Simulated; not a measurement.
Values are calculated unless marked as measured or tabulated.
These are the eigenvalues of the occupied orbitals of an atom or ion with whole-number occupations (eV). Code: a radial shooting solver on a logarithmic mesh with Libxc functionals. Model: scalar-relativistic Kohn-Sham, SCAN, spin-polarised, spherical densities, finite nucleus; meta-GGA in the generalised Kohn-Sham scheme; Fermi nuclear charge, rms radius of each element as measured or else 0.836 A^(1/3) + 0.57 fm.

orbital  eigenvalue
1s        -174311.5
2s        -34912.86
2p        -26898.17
3s        -9286.786
3p        -7130.836
3d        -5713.471
4s        -2613.894
4p        -1913.938
4d        -1371.559
4f        -853.8786
5s        -661.5432
5p        -432.5603
5d        -238.4401
6s        -121.1280
6p         -64.5356
5f         -60.5901
6d         -21.9813

Which element is it, and in what charge state? The configuration may be excited.

Answer. Z = 108, hassium, charge +2: Hs2+ in [Rn] 5f14 6d(up 3, down 3) 7s(up 0, down 0). The list shows which subshells hold electrons but not how many an open one holds; the 1s level, -6405.8 hartree, gives Z - s = 113.2 by -(Z - s)^2/2, which with screening and relativity narrows Z to a few neighbours, and the depths of the outer levels then fix element, charge and occupations together.

Run time: the run behind this needed 0.43 s of wall time on one thread (processor not recorded).
